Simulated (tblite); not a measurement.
Compound: C7H11OP2 (charge -1).
Geometry (GFN2-xTB, Å), atoms numbered from 1 in this order:
```xyz
21
C7H11OP2 angstrom
C      3.9413   -0.0736   -0.7749
O      3.4291    0.3581    0.4449
C      2.0420    0.3144    0.5289
C      1.4404    0.7431    1.6833
P     -0.3001    0.6762    1.7524
C     -0.4650    0.0249    0.1502
C     -1.8051   -0.2888   -0.4640
C     -2.5404   -1.3510    0.3524
C     -2.6583    0.9745   -0.5698
P      0.9924   -0.2617   -0.7592
H      3.6741   -1.1214   -0.9710
H      3.5498    0.5299   -1.6055
H      5.0278    0.0283   -0.7223
H      2.0220    1.1095    2.5189
H     -1.6282   -0.6819   -1.4757
H     -3.5136   -1.5820   -0.0859
H     -1.9480   -2.2630    0.3973
H     -2.6838   -0.9853    1.3680
H     -2.1514    1.7175   -1.1828
H     -3.6331    0.7570   -1.0112
H     -2.8008    1.3924    0.4256
```

Computed geometry: GFN2-xTB, gas phase.

Masses are those of the commonest isotopes; rigid-rotor values at the optimised geometry. The values belong to one conformer with, in the numbering `[CH3:1][O:2][c:3]1[cH:4][p-:5][c:6]([CH:7]([CH3:8])[CH3:9])[p:10]1`, C1–O2–C3–C4 -179°, P5–C6–C7–C8 -61°.

(1) What are A, B and C (cm⁻¹)?

(2) Classify the top.

(3) Is it planar, by Δ = Ic − Ia − Ib?

(4) Give the other two planar moments, Paa and Pbb, and the rms extents of the mass along the axes.

(5) Where do the levels up to J = 5 lie, in MHz?

Answers

(1) Ia = 247.14, Ib = 821.91, Ic = 959.07 u·Å²; 505379 MHz·u·Å²/I gives 2045, 614.9 and 526.9 MHz, that is A = 0.06821, B = 0.02051, C = 0.01758 cm⁻¹.

(2) An asymmetric top. Ray's parameter κ = (2B − A − C)/(A − C) = -0.884; −1 is the prolate and +1 the oblate limit.

(3) Not planar: Δ = Ic − Ia − Ib = -109.98 u·Å². For a rigid frame Δ = −2 Σ m c², so Σ m c² = 54.99 u·Å² lies off the ab plane: 17.35 from hydrogen and 37.64 from heavier atoms. The atom farthest from that plane is 2.15 Å away.

(4) Paa = Σ m a² = (Ib + Ic − Ia)/2 = 766.92 and Pbb = Σ m b² = (Ia + Ic − Ib)/2 = 192.15 u·Å². With the mass M = 173.03 u, the rms extents √(P/M) along a, b and c are 2.11, 1.05, 0.56 Å.

(5) Above 0(0,0):
J = 1: 1(0,1) 1142, 1(1,1) 2572, 1(1,0) 2660
J = 2: 2(0,2) 3422, 2(1,2) 4768, 2(1,1) 5031, 2(2,1) 9321, 2(2,0) 9325
J = 3: 3(0,3) 6831, 3(1,3) 8059, 3(1,2) 8586, 3(2,2) 12747, 3(2,1) 12767, 3(3,1) 20119, 3(3,0) 20119
J = 4: 4(0,4) 11360, 4(1,4) 12443, 4(1,3) 13321, 4(2,3) 17311, 4(2,2) 17370, 4(3,2) 24694, 4(3,1) 24695, 4(4,1) 35005, 4(4,0) 35005
J = 5: 5(0,5) 16993, 5(1,5) 17916, 5(1,4) 19232, 5(2,4) 23012, 5(2,3) 23146, 5(3,3) 30416, 5(3,2) 30419, 5(4,2) 40723, 5(4,1) 40723, 5(5,1) 53981, 5(5,0) 53981
The levels of one J sum to (2J + 1)J(J + 1)(A + B + C)/3.

Its GFN2-xTB frequencies are all real (lowest 23 cm⁻¹). These are rigid-rotor constants of the computed structure; measured ground-state constants (B0) also hold zero-point vibration.

Wall times with 21 atoms in the input: GFN2-xTB geometry optimisation, 1.1 s; GFN2-xTB harmonic vibrations run, 1.1 s. They ran on one thread of Arm Neoverse V1. This isn't a like-for-like benchmark. The hosts were shared, so the times are rough.
